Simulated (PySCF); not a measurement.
Rows and methods have been separated. Pair them.

Species: C2H5ClO2Si.
SMILES with atom numbers: `[OH:1][Si@@H:2]1[O:3][CH2:4][C@@H:5]1[Cl:6]` (hydrogens: H7 on O1; H8 on Si2; H9, H10 on C4; H11 on C5)

Cartesian coordinates in Å at the PBE0-D3(BJ)/def2-SVP level; atoms count from 1:
```xyz
11
C2H5ClO2Si angstrom
O      2.313   -0.192    0.076
Si     0.806   -0.599    0.585
O     -0.207   -1.389   -0.507
C     -1.177   -0.335   -0.559
C     -0.523    0.740    0.329
Cl     0.123    2.139   -0.592
H      2.334    0.479   -0.620
H      0.992   -1.312    1.868
H     -1.340    0.004   -1.595
H     -2.142   -0.676   -0.144
H     -1.147    1.134    1.141
```

The closed-shell ground state was solved 5 times with PySCF (density fitting, gas phase), always with PBE0, in these basis sets: STO-3G, aug-cc-pVDZ, cc-pVDZ, pcSseg-0 and pcSseg-2.

| row | total energy (Eh) | HOMO (eV) | LUMO (eV) | dipole (D) |
| --- | --- | --- | --- | --- |
| P | -979.0398 | -8.10 | -0.22 | 1.70 |
| Q | -977.4658 | -8.33 | -0.10 | 2.27 |
| R | -978.9298 | -8.09 | -0.40 | 1.70 |
| S | -967.5073 | -4.32 | 4.18 | 1.37 |
| T | -978.9002 | -7.94 | 0.15 | 1.50 |

Q: Which basis belongs to which row?

A: P = pcSseg-2, Q = pcSseg-0, R = aug-cc-pVDZ, S = STO-3G, T = cc-pVDZ. From the lowest total energy up: pcSseg-2 (300 functions) 0 eV; aug-cc-pVDZ (191 functions) +2.99 eV; cc-pVDZ (117 functions) +3.80 eV; pcSseg-0 (72 functions) +42.83 eV; STO-3G (43 functions) +313.82 eV.

One conformer stands for the species.

Wall times with 11 atoms in the input: PBE0/STO-3G NMR shielding, 3.6 s; PBE0/pcSseg-0 NMR shielding, 5.3 s; PBE0/cc-pVDZ NMR shielding, 9.7 s; PBE0/aug-cc-pVDZ NMR shielding, 20 s; PBE0/pcSseg-2 NMR shielding, 46 s. They ran on one thread of Arm Neoverse V1. The times give a sense of scale, and aren't a controlled comparison. The hosts were shared with other jobs, which can slow a run.
